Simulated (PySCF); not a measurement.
Level of theory: delta-SCF UKS SCAN, pcX-2 on the ionised atom, pcseg-1 elsewhere, spin-free X2C (PySCF). Geometries: GFN2-xTB; isolated species, one conformer each. Values against the vacuum level.

Task: Order these sites by rising C 1s binding energy.
A. C4 in `[cH:1]1[cH:2][n-:3][cH:4][n:5]1`
B. C1 in `[CH:1]#[C:2][CH3:3]`
C. C1 in `[CH3:1][C:2](=[O:3])[C@H:4]([CH3:5])[SH:6]`
D. C5 in `[F:1][CH2:2][C:3]([SiH3:4])=[C:5]=[S:6]`

Result: A (285.08 eV), B (290.14 eV), C (290.99 eV), D (292.06 eV).

The highest is bonded to S (double bond) and C (double bond), the lowest to 2 N (aromatic in the SMILES) and H in a species of charge -1; the range is 6.98 eV.

1 of these hole states is spin-contaminated (⟨S²⟩ 0.90, against 0.75; counted from 0.85) and less certain. The basis sets have no added diffuse functions, a weakness for anions.

Cost: 4 timed runs behind this (inputs of 7 to 14 atoms) took 4.2 to 70 s of wall time each, on one thread of AMD EPYC 9R45 (where recorded). Some hosts were shared with other jobs.
